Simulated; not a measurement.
Hg3+, 77 electrons, occupied as [Xe] 4f14 5d8.75 6s0.25 (fractional occupations, a model configuration). Method: Dirac Kohn-Sham, exchange-only PBE, spin-unpolarised, spherical densities, point nucleus; open shells are shared between the two j in proportion to 2j + 1; computed with a radial shooting solver on a logarithmic mesh with Libxc functionals.

Normalised radial functions P(r) = r R(r) (large component), r in bohr:

```
   r/bohr * 5d3/2, o 5d5/2 (the largest magnitude, 0.95, reaches the edge; | marks zero, & curves that meet)
0.0009804                             &
 0.001522                             &
 0.002383                             &
   0.0037                             &
 0.005791                             &
 0.008991                             &
  0.01407                             &
  0.02203                             |&
   0.0342                             | &
  0.05353                             |    &
  0.08312                             |       o*
   0.1301                             |       &
    0.202                           & |
   0.3162                &            |
   0.4948                        o*   |
   0.7684                             |                o*
    1.203                             |                          &
    1.867                             |                *o
    2.923                             |    *o
    4.538                             |&
    7.103                             &
```

5d3/2: eigenvalue -43.190 eV, 2 radial nodes at r = 0.187, 0.539 bohr, <r> = 1.36 bohr, 90 % of the charge inside 2.06 bohr. 5d5/2: eigenvalue -41.110 eV, 2 radial nodes at r = 0.192, 0.553 bohr, <r> = 1.41 bohr, 90 % of the charge inside 2.13 bohr.

Cost: the run behind this took 0.17 s of wall time on one thread of Arm Neoverse V2. The host was shared with other jobs.
